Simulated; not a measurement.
Reactions of AlBrFH (`[F][AlH][Br]`).

Computed with an electronic-structure code on PBE0-D4/def2-TZVP structures; ΔE is electronic, products minus reactants. CCSD(T)/CBS adds triple-zeta CCSD(T) − MP2 to the extrapolated MP2 energy (def2 sets, frozen cores). This one scheme is used for every species, atoms too. Functionals use def2-TZVPP. B3LYP here is the variant with VWN-RPA as its local correlation; programs differ in this. No spin–orbit coupling; open shells (•) take unrestricted orbitals. Spin–orbit coupling would lower the free atoms: a little for Al, F; clearly for Br. Bonds to Br are less sure, by a few kJ/mol each and by 10 to 20 or more in all where they break to atoms, as the def2 sets lack core-valence functions. Scalar relativity is left out up to krypton. One conformer a species, not always the lowest.

| reaction | B3LYP-D4 (kJ/mol) | CCSD/CBS(def2) (kJ/mol) | r2SCAN-D4 (kJ/mol) | PBE-D4 (kJ/mol) |
| --- | --- | --- | --- | --- |
| `[F][AlH][Br]` → Al• + Br• + F• + H• | 1254 | 1276 | 1285 | 1269 |
| `[F][AlH][Br]` + HBr → `[Br][AlH][Br]` + H–F | 27 | 20 | 24 | 20 |
| `[F][AlH][Br]` + H₂S → `[SH][AlH][Br]` + H–F | 71 | 68 | 67 | 59 |
| `[F][AlH][Br]` + `C=C(O)[SiH3]` → `C=C([SiH3])[O][AlH][F]` + HBr | 19 | 28 | 29 | 30 |
| `[F][AlH][Br]` + `CC(C)N` → `CC(C)[NH][AlH][F]` + HBr | 62 | 71 | 69 | 65 |
| `[F][AlH][Br]` → `[F][AlH]`• + Br• | 431 | 454 | 445 | 438 |
| `[F][AlH][Br]` + NH₃ → `[NH2][AlH][Br]` + H–F | 88 | 87 | 88 | 84 |
| `[F][AlH][Br]` + `CNC` → `C[N](C)[AlH][F]` + HBr | 64 | 72 | 69 | 65 |
| `[F][AlH][Br]` → `[F][Al][Br]`• + H• | 359 | 372 | 348 | 339 |
| `[F][AlH][Br]` + `O[SiH3]` → `[SiH3][O][AlH][Br]` + H–F | 21 | 19 | 24 | 24 |

Q: Give the CCSD(T)/CBS values in the same order. (Estimate.)

A: Computed: 1294, 19, 65, 27, 69, 462, 85, 69, 371, 19 kJ/mol.

Largest T1 diagnostic: 0.018, for Al•.

Wall-clock times of runs on species here (2 to 15 atoms): PBE-D4/def2-TZVPP single point (18 runs), 0.2 to 15 s each on 2 to 4 threads, plus one NVIDIA H100 GPU for one of the runs; PBE0-D4/def2-TZVP vibrational analysis (16 runs), 1.2 s to 2.2 min each on 2 to 4 threads. They ran on various AMD EPYC and Arm Neoverse processors (where recorded). Some hosts and some GPUs were shared, and the program was a development build.
